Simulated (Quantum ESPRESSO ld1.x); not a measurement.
Results of a calculation; reference values are marked as such.
The americium ion Am+, 94 electrons, occupied as [Rn] 5f7 7s1 (the NIST ground configuration).

Code: ld1.x of Quantum ESPRESSO 7.5. Model: Dirac Kohn-Sham, LDA (Slater exchange, VWN5 correlation), spin-unpolarised, spherical densities, point nucleus; open shells fill j = l - 1/2 first.

Energy parts (Ry):
part                      energy
total                  -61011.44
kinetic                 76293.02
electron-nucleus      -158939.65
Hartree                 22621.69
exchange-correlation     -986.50

Orbitals (lengths in bohr, moments of r in powers of bohr; r(max) is where P^2 peaks):
| orbital | occ. | eigenvalue (Ry) | r(max) |
|---|---|---|---|
| 1s1/2 | 2 | -9205.75 | 0.007645 |
| 2s1/2 | 2 | -1740.74 | 0.04618 |
| 2p1/2 | 2 | -1680.11 | 0.03265 |
| 2p3/2 | 4 | -1349.77 | 0.04200 |
| 3s1/2 | 2 | -444.108 | 0.1306 |
| 3p1/2 | 2 | -416.590 | 0.1207 |
| 3p3/2 | 4 | -339.834 | 0.1392 |
| 3d3/2 | 4 | -296.874 | 0.1067 |
| 3d5/2 | 6 | -281.592 | 0.1115 |
| 4s1/2 | 2 | -115.430 | 0.2901 |
| 4p1/2 | 2 | -102.937 | 0.2858 |
| 4p3/2 | 4 | -82.5816 | 0.3214 |
| 4d3/2 | 4 | -62.8785 | 0.3085 |
| 4d5/2 | 6 | -59.1783 | 0.3186 |
| 4f5/2 | 6 | -33.2157 | 0.2685 |
| 4f7/2 | 8 | -32.2247 | 0.2729 |
| 5s1/2 | 2 | -26.2569 | 0.5971 |
| 5p1/2 | 2 | -21.2832 | 0.6124 |
| 5p3/2 | 4 | -16.2479 | 0.6855 |
| 5d3/2 | 4 | -9.00521 | 0.7347 |
| 5d5/2 | 6 | -8.25805 | 0.7584 |
| 5f5/2 | 6 | -0.67980 | 0.9522 |
| 5f7/2 | 1 | -0.59544 | 0.9726 |
| 6s1/2 | 2 | -4.18449 | 1.267 |
| 6p1/2 | 2 | -2.74828 | 1.381 |
| 6p3/2 | 4 | -1.96633 | 1.592 |
| 7s1/2 | 1 | -0.68393 | 3.240 |

The highest occupied level is 5f7/2 at -8.101 eV. The density falls to 0.001 e/bohr^3 at r = 4.53 bohr.

Run time: the calculation behind this took 1 s (wall time) on one thread of Intel Xeon at 2.6 GHz. The host was shared, so the time is rough.
